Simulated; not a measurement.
Task: Coherent X-ray form factor from a spherical all-electron density. Method: non-relativistic Kohn-Sham, PBE, spin-polarised, spherical densities, point nucleus; computed with a radial shooting solver on a logarithmic mesh with Libxc functionals.

sin(theta)/lambda (1/angstrom),f0 (electrons)
0.05,73.600
0.1,72.431
0.15,70.577
0.2,68.165
0.25,65.347
0.3,62.281
0.4,55.963
0.5,50.058
0.6,44.936
0.8,36.909
1,30.743
1.25,24.577
1.5,20.014
2,14.937

The species is in the configuration that NIST lists as its ground one. Which atom or ion scatters so?

Result: The polonium ion Po10+, [Xe] 4f14 5d6. Extrapolating in s^2 from the first two rows gives f0(0) = 74.0, near the electron count 74; among species with that count, the fall with angle is slower the higher Z, and the table is that of Z = 84.

Timing: the calculation behind this needed 0.16 s on one thread (processor not recorded).
